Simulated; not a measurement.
`B[CH2][GeH3]` + `OC(O)F` → `OC(F)[O][GeH3]` + `BC`  (ligand exchange at a Ge–C bond)

Isolated molecules relaxed with PBE0-D4/def2-TZVP; ΔE leaves out vibrations. CBS: MP2 limit from def2 TZ/QZ plus the TZ coupled-cluster correction, frozen cores. This one scheme is used for every species. Functionals use def2-TZVPP. B3LYP here is the variant with VWN-RPA as its local correlation; programs differ in this. For Ge outer-core shells are correlated without core-valence functions, which leaves a few kJ/mol of doubt a bond. Scalar relativity is left out up to krypton. One conformer a species, not always the lowest.

```json
{"level": "PBE-D4", "ΔE (kJ/mol)": "-22.1"}
{"level": "B3LYP-D4", "ΔE (kJ/mol)": "-33.7"}
{"level": "ωB97X-V", "ΔE (kJ/mol)": "-34.6"}
{"level": "r2SCAN", "ΔE (kJ/mol)": "-29.8"}
{"level": "PBE0", "ΔE (kJ/mol)": "-21.9"}
{"level": "CCSD/def2-TZVPP", "ΔE (kJ/mol)": "-28.5"}
{"level": "SCS-MP2/def2-QZVPP", "ΔE (kJ/mol)": "-31.4"}
{"level": "MP2/CBS(def2)", "ΔE (kJ/mol)": "-24.1"}
```

(1) What does CCSD(T)/CBS give? (Best estimate.)

Largest T1 diagnostic among the species: 0.012.

## Answers

(1) The calculation gave: -25.1 kJ/mol. The listed levels differ from it by 3.0, -8.6, -9.5, -4.7, 3.2, -3.4, -6.3, 1.0 kJ/mol.

In def2-TZVPP, CCSD(T) changes the Hartree–Fock value by +18.4 kJ/mol (the triples alone add +1.6 kJ/mol) and MP2 changes it by +19.4 kJ/mol.

CCSD(T)/CBS has its own doubt, a few kJ/mol and more with outer-core shells, so smaller differences from it don't rank the levels.

Wall-clock times of runs on species here (7 to 10 atoms): PBE-D4/def2-TZVPP single point (4 runs), 1.5 to 2.6 s each; wB97X-V/def2-TZVPP single point (4 runs), 3.7 to 8.5 s each; PBE0-D4/def2-TZVP relaxation (4 runs), 12 to 36 s each; CCSD(T)/def2-TZVPP single point (4 runs), 7 s to 4.3 min each. They ran on 2 to 4 threads of Arm Neoverse V1 or Arm Neoverse V2 (where recorded). Some hosts were shared, and the program was a development build.
